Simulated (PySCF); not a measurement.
**Does the structure fit the spectrum?**

A compound C$_{3}$H$_{7}$FN$_{2}$Si$_{2}$ gives the data below (simulated from a calculation) and was assigned the structure `Fc1cc([SiH3])n([SiH3])n1`.

13C{1H} NMR (computed): δ 154.0 (CH), 125.9 (C), 76.3 (CH).

1H NMR (300 MHz, computed): δ 6.64 (m, 1H), 5.17 (s, 3H), 5.12 (m, 2H), 4.50 (d, 1H).

All values are calculated (PySCF 2.14.0 with density-fitted response routines): geometry from GFN2-xTB, NMR shieldings at PBE0/pcSseg-1/GIAO. Relativity neglected, gas phase, one conformer, fast rotation and ring inversion assumed for equivalent nuclei.

Scale: 1H, 13C against TMS (reference shieldings calculated alike).

(1) Compare with the shifts computed for the proposed structure, pairing carbons in order of shift.

(2) Which isomer fits?

Results:

(1) Numbering as in the mapped SMILES `[F:1][c:2]1[cH:3][c:4]([SiH3:5])[n:6]([SiH3:7])[n:8]1`; H(Xn) means a hydrogen on atom n.

| atom | computed for proposal | given list | difference |
| --- | --- | --- | --- |
| C2 | 177.0 | 154.0 | +23.0 |
| C4 | 143.3 | 125.9 | +17.4 |
| C3 | 110.9 | 76.3 | +34.6 |

The rms difference is 26.0 ppm and the largest +34.6 ppm at C3 (aromatic CH). The carbon types in order of shift don't match either: C, C, CH for the proposal against CH, C, CH in the data. The proposal doesn't fit.

(2) SMILES C(#N)/C=C\N([SiH3])[SiH2]F.

- Carbon types of the structure: 1 × C, 2 × CH, leaving 5 H on heteroatoms.
- δC 154.0: alkene carbon bearing nitrogen; an sp2 carbon further deshielded by the attached heteroatom.
- δC 125.9: nitrile carbon; this is the usual window of a C≡N carbon, which has no attached hydrogen.
- δC 76.3: β carbon of an enol-ether or enamine type C=C; the O or N lone pair pushes π density onto this β carbon and shields it.
- δH 6.64: hydrogen on an alkene carbon bearing nitrogen; attached to an sp2 carbon and in the plane of the double bond.

The data come from this structure; uniqueness wasn't tested.

Splittings by 19F in the carbon and heteronuclear signals aren't shown, as no couplings were computed. Shifts are as computed. Against solution values, carbons near 30 ppm lie about +3 ppm off and those near 130 ppm about +5 ppm. Of 1211 compounds with measured shifts, 218 miss one by over three times the rms of a fit or turn the order of signals round; such compounds aren't used in these exercises. No couplings were computed; multiplicities are counted from neighbouring protons, with m where these are inequivalent, close in shift, in a saturated or five-membered ring or joined by F or P, and br s for small geminal =CH2 splittings.

Timing: of two timed runs behind this (PBE0/pcSseg-1 NMR shielding; inputs of 15 atoms), the shorter needed 27 s of wall time and the longer 39 s, on one thread of Arm Neoverse V2 or Intel Xeon Platinum 8375C. The hosts were shared with other jobs, which can slow a run.
